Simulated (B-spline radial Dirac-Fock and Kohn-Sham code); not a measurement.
# Es: scattering cross sections and density moments

System: neutral einsteinium in the configuration [Rn] 5f10 7s2 7p1 (an excited configuration).

Input of the calculation (task.json; shells as n, l, electrons):

```json
{"items": [{
  "Z": 99,
  "q": 0,
  "cfg": [[1, 0, 2], [2, 0, 2], [2, 1, 6], [3, 0, 2], [3, 1, 6], [3, 2, 10], [4, 0, 2], [4, 1, 6], [4, 2, 10], [4, 3, 14], [5, 0, 2], [5, 1, 6], [5, 2, 10], [5, 3, 10], [6, 0, 2], [6, 1, 6], [7, 0, 2], [7, 1, 1]],
  "A": 252,
  "rrms": 5.8505,
  "do": ["scatter"],
  "s": [0.0, 0.05, 0.1, 0.15, 0.2, 0.25, 0.3, 0.35, 0.4, 0.45, 0.5, 0.6, 0.7, 0.8, 0.9, 1.0, 1.1, 1.2, 1.4, 1.6, 1.8, 2.0, 2.5, 3.0, 3.5, 4.0, 5.0, 6.0],
  "pz": [0, 0.1, 0.2, 0.3, 0.4, 0.5, 0.6, 0.8, 1.0, 1.2, 1.4, 1.6, 1.8, 2.0, 2.5, 3.0, 4.0, 5.0, 7.0, 10.0, 15.0, 20.0, 30.0, 40.0, 60.0, 100.0],
  "hv_scatter": [1000, 5000, 8047.8, 10000, 50000, 100000, 200000, 1000000]
}]}
```

Command: `python xray_run.py task.json out`

These are calculated numbers from a radial B-spline solver; the model is Dirac-Fock orbitals of the configuration average with a finite nucleus.

- Sum of ⟨r⟩: 61.09 bohr
- Sum of ⟨r²⟩: 113.3 bohr²
- Sum of ⟨1/r⟩: 902.21 per bohr
- Langevin diamagnetic susceptibility: -89.7 × 10⁻⁶ cm³/mol
- Lamb shielding (α²/3)Σ⟨1/r⟩: 16010 ppm

Coherent scattering is the Thomson cross section weighted by f₀², without anomalous dispersion; incoherent scattering is Klein-Nishina weighted by S. The Lamb formula is the non-relativistic shielding expression. Electron correlation is left out.

| hν (keV) | coherent (b) | incoherent (b) | incoherent per electron (b) |
| --- | --- | --- | --- |
| 1 | 6230 | 1.730 | 0.0175 |
| 5 | 4141 | 10.40 | 0.105 |
| 8.0478 | 3039 | 15.33 | 0.155 |
| 10 | 2554 | 17.98 | 0.182 |
| 50 | 366.9 | 37.83 | 0.382 |
| 100 | 121.4 | 40.07 | 0.405 |
| 200 | 36.85 | 36.67 | 0.370 |
| 1000 | 1.851 | 20.63 | 0.208 |

Incoherent scattering overtakes coherent scattering between 200 and 1000 keV.
